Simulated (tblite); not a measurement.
A geometry optimisation, step by step.

Species: C2H5BF2S.
Atom-mapped SMILES: `[BH2:1][S:2][C@H:3]([F:4])[CH2:5][F:6]` (hydrogens: H7, H8 on B1; H9 on C3; H10, H11 on C5)

Computed with GFN2-xTB (tblite), gas phase: L-BFGS steps from a force-field or distance-geometry start until the largest atomic force falls under 0.01 eV/Å. 14 of its 97 geometries are shown.

Step 0: E = -564.5491 eV, largest atomic force 1.531 eV/Å
```
atom  x, y, z in Å  |  force x, y, z in eV/Å
B1      1.994    0.528   -0.553   -0.246   0.540   0.907
S2      0.881   -0.191    0.788    1.472  -0.226   0.355
C3     -0.683   -0.803    0.149   -0.567   0.924  -0.635
F4     -0.436   -1.982   -0.495   -0.403  -0.260   0.331
C5     -1.210    0.164   -0.907    0.113   0.338  -0.064
F6     -1.166    1.452   -0.394   -0.254  -0.752  -0.549
H7      1.761    1.656   -0.876   -0.107  -0.883  -0.332
H8      3.083    0.063   -0.626   -0.513   0.161   0.052
H9     -1.454   -0.872    0.937    0.654  -0.544   0.031
H10    -0.512    0.081   -1.761   -0.480   0.383   0.015
H11    -2.252   -0.093   -1.168    0.330   0.320  -0.109
```

Step 7: E = -565.0759 eV, largest atomic force 0.593 eV/Å
```
atom  x, y, z in Å  |  force x, y, z in eV/Å
B1      1.984    0.578   -0.374   -0.122  -0.377  -0.191
S2      1.034   -0.381    0.825    0.388   0.172  -0.325
C3     -0.629   -0.745    0.140   -0.473   0.077  -0.349
F4     -0.515   -1.984   -0.445   -0.032   0.064  -0.188
C5     -1.199    0.203   -0.936    0.042   0.032   0.037
F6     -1.230    1.492   -0.473    0.031  -0.230  -0.071
H7      1.626    1.502   -1.005   -0.314  -0.382   0.154
H8      3.049    0.130   -0.561    0.186   0.353   0.341
H9     -1.306   -0.910    0.987    0.009   0.324   0.004
H10    -0.571    0.177   -1.847   -0.072   0.039   0.341
H11    -2.238   -0.059   -1.217    0.356  -0.071   0.248
```

Step 15: E = -565.4107 eV, largest atomic force 0.406 eV/Å
```
atom  x, y, z in Å  |  force x, y, z in eV/Å
B1      1.989    0.467   -0.400   -0.066  -0.039   0.171
S2      1.158   -0.594    0.706   -0.025   0.010  -0.052
C3     -0.581   -0.706    0.108   -0.353  -0.162  -0.117
F4     -0.671   -1.937   -0.498   -0.072  -0.192   0.015
C5     -1.168    0.250   -0.935    0.074  -0.011   0.048
F6     -1.268    1.532   -0.485    0.037  -0.053   0.094
H7      1.352    1.153   -1.082    0.212   0.072  -0.266
H8      3.146    0.442   -0.310    0.082   0.211  -0.041
H9     -1.208   -0.754    1.003   -0.033   0.073   0.065
H10    -0.557    0.255   -1.846   -0.062   0.001   0.056
H11    -2.187   -0.104   -1.167    0.206   0.089   0.027
```

Step 22: E = -565.4898 eV, largest atomic force 0.205 eV/Å
```
atom  x, y, z in Å  |  force x, y, z in eV/Å
B1      1.997    0.488   -0.393   -0.159  -0.042  -0.123
S2      1.162   -0.637    0.647   -0.173  -0.027  -0.019
C3     -0.622   -0.764    0.098    0.099   0.111  -0.066
F4     -0.796   -1.998   -0.471    0.042  -0.005   0.137
C5     -1.150    0.237   -0.921   -0.046   0.060  -0.046
F6     -1.224    1.498   -0.406    0.045  -0.030   0.092
H7      1.434    1.067   -1.224   -0.023   0.088  -0.122
H8      3.139    0.624   -0.238    0.092  -0.034   0.173
H9     -1.226   -0.724    1.014    0.125  -0.085  -0.025
H10    -0.539    0.283   -1.828    0.044  -0.062   0.041
H11    -2.169   -0.072   -1.183   -0.046   0.026  -0.042
```

Step 30: E = -565.5102 eV, largest atomic force 0.030 eV/Å
```
atom  x, y, z in Å  |  force x, y, z in eV/Å
B1      1.984    0.496   -0.427   -0.029   0.007   0.003
S2      1.146   -0.624    0.615   -0.023  -0.007   0.010
C3     -0.631   -0.776    0.091    0.024   0.007   0.006
F4     -0.810   -2.024   -0.440    0.007   0.024  -0.017
C5     -1.154    0.233   -0.920    0.003  -0.007   0.010
F6     -1.197    1.479   -0.364    0.002  -0.009  -0.018
H7      1.468    1.072   -1.296    0.020  -0.014  -0.018
H8      3.111    0.642   -0.169    0.003   0.003   0.002
H9     -1.209   -0.732    1.021    0.003  -0.011  -0.004
H10    -0.524    0.279   -1.814   -0.012   0.000   0.014
H11    -2.178   -0.042   -1.202    0.003   0.007   0.012
```

Step 37: E = -565.5112 eV, largest atomic force 0.040 eV/Å
```
atom  x, y, z in Å  |  force x, y, z in eV/Å
B1      1.978    0.496   -0.427    0.032   0.008  -0.022
S2      1.142   -0.621    0.619   -0.004   0.013   0.029
C3     -0.630   -0.775    0.091    0.017  -0.006   0.001
F4     -0.805   -2.017   -0.456   -0.001  -0.012   0.008
C5     -1.155    0.236   -0.915   -0.003   0.013  -0.005
F6     -1.193    1.484   -0.366    0.001   0.000   0.007
H7      1.478    1.055   -1.316   -0.013  -0.016   0.000
H8      3.101    0.650   -0.158    0.017   0.007   0.005
H9     -1.207   -0.740    1.022   -0.022  -0.028  -0.002
H10    -0.526    0.276   -1.810   -0.009   0.002  -0.016
H11    -2.179   -0.041   -1.191   -0.015   0.018  -0.005
```

Step 44: E = -565.5162 eV, largest atomic force 0.107 eV/Å
```
atom  x, y, z in Å  |  force x, y, z in eV/Å
B1      1.987    0.484   -0.439   -0.022  -0.006   0.079
S2      1.112   -0.534    0.682   -0.026   0.009  -0.034
C3     -0.633   -0.776    0.095   -0.012  -0.014  -0.041
F4     -0.739   -1.997   -0.520    0.091   0.007   0.007
C5     -1.168    0.251   -0.894   -0.027  -0.005  -0.018
F6     -1.158    1.508   -0.368    0.001  -0.021   0.066
H7      1.521    0.958   -1.395   -0.005  -0.062   0.006
H8      3.094    0.682   -0.125   -0.022  -0.007  -0.030
H9     -1.240   -0.834    1.007    0.049   0.088  -0.037
H10    -0.566    0.263   -1.809    0.013  -0.008   0.004
H11    -2.205   -0.002   -1.141   -0.040   0.019  -0.003
```

Step 52: E = -565.5366 eV, largest atomic force 0.187 eV/Å
```
atom  x, y, z in Å  |  force x, y, z in eV/Å
B1      1.992    0.454   -0.426   -0.133  -0.132   0.005
S2      1.037   -0.358    0.797   -0.011   0.069  -0.027
C3     -0.619   -0.769    0.069   -0.032   0.004   0.004
F4     -0.538   -1.934   -0.642    0.029  -0.056   0.005
C5     -1.209    0.282   -0.867    0.060  -0.032   0.013
F6     -1.095    1.528   -0.327   -0.048   0.043  -0.011
H7      1.584    0.644   -1.500    0.039   0.004   0.010
H8      3.064    0.763   -0.089    0.001   0.015  -0.004
H9     -1.269   -0.956    0.930    0.045  -0.018   0.028
H10    -0.665    0.263   -1.817   -0.046   0.099  -0.023
H11    -2.277    0.087   -1.035    0.097   0.002  -0.001
```

Step 59: E = -565.5483 eV, largest atomic force 0.062 eV/Å
```
atom  x, y, z in Å  |  force x, y, z in eV/Å
B1      1.979    0.399   -0.418    0.020   0.038   0.004
S2      0.977   -0.235    0.866    0.008   0.017  -0.039
C3     -0.597   -0.757    0.052   -0.014   0.027   0.000
F4     -0.390   -1.878   -0.702    0.002  -0.002  -0.017
C5     -1.224    0.306   -0.853   -0.009  -0.004   0.016
F6     -1.080    1.550   -0.311   -0.057  -0.007   0.008
H7      1.615    0.426   -1.524    0.017  -0.037   0.007
H8      3.023    0.799   -0.088    0.005  -0.025  -0.017
H9     -1.260   -1.038    0.877   -0.016  -0.009   0.007
H10    -0.739    0.310   -1.835    0.032  -0.002   0.053
H11    -2.297    0.120   -0.969    0.012   0.003  -0.022
```

Step 66: E = -565.5546 eV, largest atomic force 0.109 eV/Å
```
atom  x, y, z in Å  |  force x, y, z in eV/Å
B1      1.980    0.374   -0.422    0.053  -0.085  -0.043
S2      0.935   -0.130    0.884    0.019   0.020   0.043
C3     -0.591   -0.742    0.047   -0.016   0.038   0.007
F4     -0.300   -1.818   -0.746   -0.021   0.047  -0.024
C5     -1.246    0.330   -0.831   -0.013  -0.036  -0.003
F6     -1.151    1.570   -0.267    0.002  -0.079   0.029
H7      1.669    0.214   -1.536    0.015   0.044   0.038
H8      3.013    0.820   -0.112   -0.042  -0.012  -0.011
H9     -1.253   -1.104    0.841    0.033   0.073   0.016
H10    -0.736    0.364   -1.800   -0.026   0.043   0.013
H11    -2.313    0.125   -0.965   -0.003  -0.053  -0.064
```

Step 74: E = -565.5842 eV, largest atomic force 0.179 eV/Å
```
atom  x, y, z in Å  |  force x, y, z in eV/Å
B1      2.031    0.282   -0.456    0.020   0.099  -0.027
S2      0.923   -0.002    0.860    0.021  -0.063   0.122
C3     -0.589   -0.697    0.057   -0.118   0.067   0.003
F4     -0.289   -1.764   -0.741    0.011   0.031   0.089
C5     -1.277    0.355   -0.817    0.012  -0.035   0.038
F6     -1.472    1.510   -0.115    0.009  -0.064  -0.031
H7      1.747   -0.010   -1.543   -0.030  -0.045  -0.133
H8      3.044    0.791   -0.191    0.026  -0.057   0.051
H9     -1.220   -1.059    0.882    0.035   0.071  -0.161
H10    -0.634    0.577   -1.675   -0.009   0.099   0.005
H11    -2.260    0.021   -1.167    0.023  -0.103   0.044
```

Step 81: E = -565.6123 eV, largest atomic force 0.187 eV/Å
```
atom  x, y, z in Å  |  force x, y, z in eV/Å
B1      2.052    0.242   -0.488    0.084  -0.003   0.127
S2      0.953    0.040    0.857   -0.031  -0.015  -0.070
C3     -0.576   -0.644    0.071    0.005   0.018   0.015
F4     -0.282   -1.745   -0.680    0.018   0.008   0.030
C5     -1.283    0.371   -0.823    0.052  -0.049   0.031
F6     -1.739    1.408   -0.071   -0.095   0.122   0.105
H7      1.746   -0.080   -1.560   -0.051  -0.004  -0.115
H8      3.103    0.679   -0.234   -0.022  -0.009   0.001
H9     -1.222   -0.960    0.896   -0.008  -0.021   0.001
H10    -0.598    0.784   -1.568    0.037  -0.013  -0.085
H11    -2.149   -0.093   -1.306    0.010  -0.035  -0.040
```

Step 89: E = -565.6176 eV, largest atomic force 0.036 eV/Å
```
atom  x, y, z in Å  |  force x, y, z in eV/Å
B1      2.065    0.217   -0.499    0.013   0.006   0.000
S2      0.968    0.051    0.852   -0.017  -0.005  -0.014
C3     -0.574   -0.620    0.086    0.020  -0.007  -0.003
F4     -0.283   -1.734   -0.649   -0.003   0.000   0.002
C5     -1.285    0.380   -0.821    0.017   0.013  -0.017
F6     -1.857    1.365   -0.070    0.005  -0.018  -0.017
H7      1.733   -0.068   -1.580   -0.003  -0.003   0.013
H8      3.132    0.614   -0.247   -0.005  -0.001  -0.006
H9     -1.221   -0.925    0.914    0.000   0.004   0.011
H10    -0.588    0.854   -1.522   -0.020  -0.003   0.030
H11    -2.085   -0.131   -1.369   -0.005   0.013   0.000
```

Step 96: E = -565.6180 eV, largest atomic force 0.007 eV/Å
```
atom  x, y, z in Å  |  force x, y, z in eV/Å
B1      2.071    0.207   -0.504    0.001   0.003  -0.001
S2      0.971    0.062    0.847   -0.003   0.000   0.000
C3     -0.572   -0.612    0.088    0.000  -0.001  -0.001
F4     -0.284   -1.731   -0.640   -0.002   0.002   0.000
C5     -1.286    0.384   -0.820    0.000  -0.002  -0.001
F6     -1.904    1.339   -0.067    0.002   0.003   0.001
H7      1.737   -0.093   -1.580   -0.003  -0.001   0.001
H8      3.138    0.604   -0.258   -0.001   0.000  -0.001
H9     -1.218   -0.911    0.920    0.001  -0.001   0.000
H10    -0.588    0.891   -1.495   -0.002  -0.003   0.002
H11    -2.061   -0.136   -1.396    0.007   0.001  -0.002
```

Question: Summarise the path.

Answer: The energy falls by 24.65 kcal/mol from step 0 to step 96; nine tenths of that is first reached at step 37. It rises by more than 0.2 meV at step 53. The largest force goes from 1.531 to 0.007 eV/Å. Among the bonds B1–S2 changes most, from 1.886 to 1.748 Å; the atoms move by 0.733 Å rms after alignment.

Question: Follow the three bonds and two angles with the largest change from start to end.

Answer: 
```tsv
step	E above end (kcal/mol)	largest force (eV/Å)	B1–S2 (Å)	S2–C3 (Å)	B1–H7 (Å)	B1–S2–C3 (°)	F4–C3–H9 (°)
0	24.65	1.531	1.886	1.797	1.196	113.0	114.1
4	15.26	0.868	1.778	1.890	1.165	110.3	104.0
8	11.10	0.949	1.810	1.823	1.181	109.1	106.1
13	5.39	0.469	1.730	1.861	1.161	107.0	108.3
17	4.01	0.493	1.754	1.838	1.167	106.6	105.6
21	3.12	0.266	1.742	1.872	1.159	108.7	108.3
25	2.60	0.193	1.751	1.853	1.160	109.9	106.7
29	2.49	0.061	1.744	1.860	1.164	110.1	107.3
33	2.48	0.029	1.746	1.856	1.163	110.0	107.2
38	2.46	0.037	1.744	1.855	1.163	109.9	107.5
42	2.41	0.124	1.750	1.856	1.164	110.0	106.7
46	2.28	0.107	1.745	1.855	1.165	109.9	106.8
50	2.01	0.134	1.750	1.855	1.169	108.6	107.3
54	1.79	0.160	1.750	1.853	1.161	107.9	107.6
58	1.63	0.064	1.747	1.849	1.164	106.1	107.4
63	1.54	0.080	1.746	1.846	1.165	105.5	107.3
67	1.43	0.135	1.747	1.845	1.161	104.8	106.6
71	1.07	0.192	1.752	1.854	1.167	104.4	108.0
75	0.67	0.171	1.743	1.845	1.163	104.5	107.7
79	0.30	0.286	1.742	1.848	1.158	104.0	107.7
83	0.06	0.087	1.748	1.848	1.164	103.6	108.0
88	0.01	0.039	1.748	1.847	1.166	103.8	107.7
92	0.00	0.023	1.748	1.846	1.166	103.8	107.8
96	0.00	0.007	1.748	1.847	1.166	103.8	107.8
```
